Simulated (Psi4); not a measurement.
Intended: Cl4Te, singlet, geometry from GFN2-xTB (all electrons, no relativity), HF/STO-3G (Psi4 1.11).

The Psi4 input:
```
memory 2 GB

molecule mol {
0 3
  Te   -0.005348    0.012234    0.483277
  Cl    1.165969   -1.490760   -0.826448
  Cl    1.904219    1.503369    0.120414
  Cl   -1.146570    1.446389   -0.926392
  Cl   -1.907258   -1.496418    0.154168
}

set basis sto-3g
set reference uhf
set scf_type pk

energy('scf')
print_variables()
```

It wrote (shortened):

```
   => Loading Basis Set <=

    Name: STO-3G
    Role: ORBITAL
    Keyword: BASIS

         ---------------------------------------------------------
                                   SCF
               by Justin Turney, Rob Parrish, Andy Simmonett
                          and Daniel G. A. Smith
                              UHF Reference
         ---------------------------------------------------------

  ==> Geometry <==

    Molecular point group: c1
    Full point group: C1

    Geometry (in Angstrom), charge = 0, multiplicity = 3:

       Center              X                  Y                   Z               Mass
    ------------   -----------------  -----------------  -----------------  -----------------
         TE          -0.004893380285     0.011193387049     0.442178192642   129.906222748000
         CL           1.166423619715    -1.491800612951    -0.867546807358    34.968852682000
         CL           1.904673619715     1.502328387049     0.079315192642    34.968852682000
         CL          -1.146115380285     1.445348387049    -0.967490807358    34.968852682000
         CL          -1.906803380285    -1.497458612951     0.113069192642    34.968852682000

  Running in c1 symmetry.

  Rotational constants: A =      0.05116  B =      0.03396  C =      0.02570 [cm^-1]
  Rotational constants: A =   1533.76728  B =   1018.19544  C =    770.54302 [MHz]
  Nuclear repulsion = 1048.582333517073494

  Charge       = 0
  Multiplicity = 3
  Electrons    = 120
  Nalpha       = 61
  Nbeta        = 59

  ==> Algorithm <==

  SCF Algorithm Type is PK.
  DIIS enabled.
  MOM disabled.
  Fractional occupation disabled.
  Guess Type is SAD.
  Energy threshold   = 1.00e-06
  Density threshold  = 1.00e-06
  Integral threshold = 1.00e-12

  ==> Primary Basis <==

  Basis Set: STO-3G
    Blend: STO-3G
    Number of shells: 31
    Number of basis functions: 63
    Number of Cartesian functions: 65
    Spherical Harmonics?: true
    Max angular momentum: 2

  ==> Integral Setup <==

  Using in-core PK algorithm.
   Calculation information:
      Number of atoms:                   5
      Number of AO shells:              31
      Number of primitives:             93
      Number of atomic orbitals:        65
      Number of basis functions:        63

      Integral cutoff                 1.00e-12
      Number of threads:                 1

  Performing in-core PK
  Using 4066272 doubles for integral storage.
  We computed 63462 shell quartets total.
[...]
   @UHF iter   9: -8365.30174016091405   -1.43561e-06   3.76301e-06 DIIS
   @UHF iter  10: -8365.30174065480787   -4.93894e-07   1.48742e-06 DIIS
   @UHF iter  11: -8365.30174073718626   -8.23784e-08   6.11371e-07 DIIS
  Energy and wave function converged.

  ==> Post-Iterations <==

   @Spin Contamination Metric:   6.080478309E-02
   @S^2 Expected:                2.000000000E+00
   @S^2 Observed:                2.060804783E+00
   @S   Expected:                1.000000000E+00
   @S   Observed:                1.000000000E+00

    Orbital Energies [Eh]
    ---------------------

    Alpha Occupied:

[...]
      61A     -0.177843

    Alpha Virtual:

[...]
    Beta Occupied:

[...]
    Beta Virtual:

[...]
      63A      0.183424

    Final Occupation by Irrep:
              A
    DOCC [    59 ]
    SOCC [     2 ]
    NA   [    61 ]
    NB   [    59 ]

  @UHF Final Energy: -8365.30174073718626

   => Energetics <=

    Nuclear Repulsion Energy =           1048.5823335170734936
    One-Electron Energy =              -13634.4218381678292644
    Two-Electron Energy =                4220.5377639135695063
    Total Energy =                      -8365.3017407371862646

  UHF NO Occupations:
  HONO-2 :   59  A 1.9755782
  HONO-1 :   60  A 1.0000000
  HONO-0 :   61  A 1.0000000
  LUNO+0 :   62  A 0.0244218
  LUNO+1 :   63  A 0.0062986

Computation Completed

Properties will be evaluated at   0.000000,   0.000000,   0.000000 [a0]

Properties computed using the SCF density matrix

 Multipole Moments:

 ------------------------------------------------------------------------------------
     Multipole            Electronic (a.u.)      Nuclear  (a.u.)        Total (a.u.)
 ------------------------------------------------------------------------------------

 L = 1.  Multiply by 2.5417464519 to convert [e a0] to [Debye]
 Dipole X            :         -0.1171186            0.1031382           -0.0139805
 Dipole Y            :          0.2679005           -0.2359239            0.0319766
 Dipole Z            :         10.5831371           -9.3198248            1.2633123
 Magnitude           :                                                    1.2637943

 ------------------------------------------------------------------------------------

  Variable Map:
  ----------------------------------------------------------------------------
[...]
  Array Variable Map:
  ----------------------------------------------------------------------------
[...]
[...]
```

What went wrong, and how is it mended?

The multiplicity was typed as 3. The run ends without an error, but with the wrong result: -8365.30174 Eh against -8365.44292 Eh for the correct input (88.6 kcal/mol). Mend: 0 1.
```diff
 molecule mol {
-0 3
+0 1
 set basis sto-3g
-set reference uhf
+set reference rhf
 set scf_type pk
```
